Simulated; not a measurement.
Values are calculated unless marked as measured or tabulated.
All-electron atom: Cm24+ in [Xe] 4f14 5d4 (the NIST ground configuration). Code: a radial shooting solver on a logarithmic mesh with Libxc functionals. Model: non-relativistic Kohn-Sham, TPSS, spin-polarised, spherical densities, point nucleus; open shells are filled with parallel spins first (spin-orbit coupling, left out, can overturn this in heavy ions); meta-GGA in the generalised Kohn-Sham scheme; relativity is left out, which matters for an element this heavy.

Unscreened Slater integrals over Kohn-Sham orbitals (cm^-1). They are taken over the spin-up orbitals. Empty in this configuration: 6s.

integral    value
F0(5d,5d)  275520
F2(5d,5d)  147260
F4(5d,5d)  102060
F0(5d,5p)  281830
F2(5d,5p)  151260
G1(5d,5p)  191870
G3(5d,5p)  123080
F0(5d,5s)  284810
G2(5d,5s)  150020
F0(5d,4f)  344360
F2(5d,4f)  101560
F4(5d,4f)   51019
G1(5d,4f)   28619
G3(5d,4f)   30864
G5(5d,4f)   26184
F0(5d,6s)  202080
G2(5d,6s)   23864
F0(5p,5p)  288820
F2(5p,5p)  156730
F0(5p,5s)  292080
G1(5p,5s)  203320
F0(5p,4f)  356580
F2(5p,4f)  109890
G2(5p,4f)   30929
G4(5p,4f)   29559
F0(5p,6s)  204210
G1(5p,6s)   19758
F0(5s,5s)  295520
F0(5s,4f)  362820
G3(5s,4f)   31540
F0(5s,6s)  205210
G0(5s,6s)   14053
F0(4f,4f)  625610
F2(4f,4f)  327290
F4(4f,4f)  212500
F6(4f,4f)  155110
F0(4f,6s)  228840
G3(4f,6s)   10027
F0(6s,6s)  173420

Derived for the open shells (J is the average intra-shell exchange parameter used in DFT+U). 5d: Racah B = F2/49 - 5 F4/441 = 1848 cm^-1, C = 35 F4/441 = 8100 cm^-1, C/B = 4.38, F4/F2 = 0.693, J = (F2 + F4)/14 = 17810 cm^-1.

Cost: the run behind this took 0.21 s of wall time on one thread (processor not recorded).
